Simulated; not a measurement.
Reaction (cleavage of the Si–B bond): `O=CB(F)[SiH3]` + `B[SiH2]N` → `B[SiH2]N[SiH3]` + `O=CBF`

Gas-phase electronic energies from the program, PBE0-D4/def2-TZVP geometries. CCSD(T)/CBS adds triple-zeta CCSD(T) − MP2 to the extrapolated MP2 energy (def2 sets, frozen cores). DFT in def2-TZVPP. B3LYP here is the variant with VWN-RPA as its local correlation; programs differ in this. HSE06 is defined as in plane-wave codes. Each species was taken in one conformer, which may not be the lowest.

`O=CB(F)[SiH3]`:

Z-matrix (Å, degrees):
```
Si
B 1 2.035
H 1 1.487 2 109.4
H 1 1.488 2 109.1 3 -118.9
H 1 1.487 2 111.2 3 120.7
C 2 1.610 1 121.0 3 56.9
F 2 1.321 1 122.8 3 -123.6
O 6 1.209 2 120.5 1 3.0
H 6 1.116 2 119.9 1 -177.4
```

`B[SiH2]N`:

```xyz
9

B     0.747    1.447   -0.198
Si   -0.073   -0.203    0.585
N    -0.488   -1.351   -0.633
H     0.629    1.746   -1.351
H     1.337    2.216    0.504
H    -1.225    0.314    1.407
H     0.826   -0.886    1.557
H    -0.856   -2.254   -0.378
H    -0.899   -1.028   -1.493
```

`B[SiH2]N[SiH3]`:

```xyz
12

B     0.398   -2.308   -1.111
Si    0.000   -0.968    0.324
N    -0.243    0.634   -0.289
Si   -0.139    2.133    0.557
H     0.806   -3.393   -0.816
H     0.200   -2.098   -2.273
H    -1.204   -1.517    1.033
H     1.078   -0.898    1.350
H    -0.614    0.680   -1.228
H    -1.463    2.659    0.997
H     0.485    3.171   -0.307
H     0.696    1.903    1.764
```

`O=CBF`:

```xyz
6

O    -0.387   -1.156    1.301
C    -0.546   -0.208    0.570
B     0.546    0.176   -0.540
F     0.303    1.222   -1.300
H    -1.468    0.413    0.665
H     1.553   -0.447   -0.695
```

**Question.** Is it downhill or uphill in electronic energy at CCSD(T)/CBS, and by how much? (An estimate is asked.)

**Answer.** The calculation gave: Downhill: ΔE = -0.79 eV.

**Question.** What do these levels give: B97M-V, PBE0-D4, B3LYP-D4, B2PLYP, r2SCAN, HSE06, CAM-B3LYP, LC-ωPBE, RPA@PBE/def2-TZVPP, MP2/def2-SVP, CCSD(T)/def2-SVP, HF/CBS(def2)? (Estimate.)

**Answer.** Computed: B97M-V -0.71, PBE0-D4 -0.67, B3LYP-D4 -0.77, B2PLYP -0.80, r2SCAN -0.71, HSE06 -0.66, CAM-B3LYP -0.78, LC-ωPBE -0.71, RPA@PBE/def2-TZVPP -0.79, MP2/def2-SVP -0.83, CCSD(T)/def2-SVP -0.74, HF/CBS(def2) -0.95 eV.

Largest T1 diagnostic among the species: 0.015.

From r2SCAN to r2SCAN0 (25 % exact exchange), in def2-TZVPP and without D4, ΔE moves by −0.04 eV. In def2-TZVPP, CCSD(T) changes the Hartree–Fock value by +0.14 eV (the triples alone add +0.02 eV) and MP2 changes it by +0.05 eV. Leaving LDA and LC-ωPBE aside and taking each functional with its dispersion term where it has one, the values, not all of them listed here, spread over 0.26 eV, from BHLYP-D4 to PBE-D4.

Wall times of runs on species here (6 to 12 atoms): PBE-D4/def2-TZVPP single point (4 runs), 1.1 to 4.8 s each; BHLYP-D4/def2-TZVPP single point (4 runs), 1.1 to 6 s each; CCSD(T)/def2-SVP single point (4 runs), 1 to 9.5 s each; B3LYP-D4/def2-TZVPP single point (4 runs), 1.4 to 9.5 s each; PBE0-D4/def2-TZVP relaxation (4 runs), 23 s to 7.2 min each; PBE0-D4/def2-TZVP vibrational analysis (4 runs), 32 s to 3.7 min each. They ran on 2 to 4 threads of various Arm Neoverse and Intel Xeon processors (where recorded). Some hosts were shared with other jobs. The program was a development build.
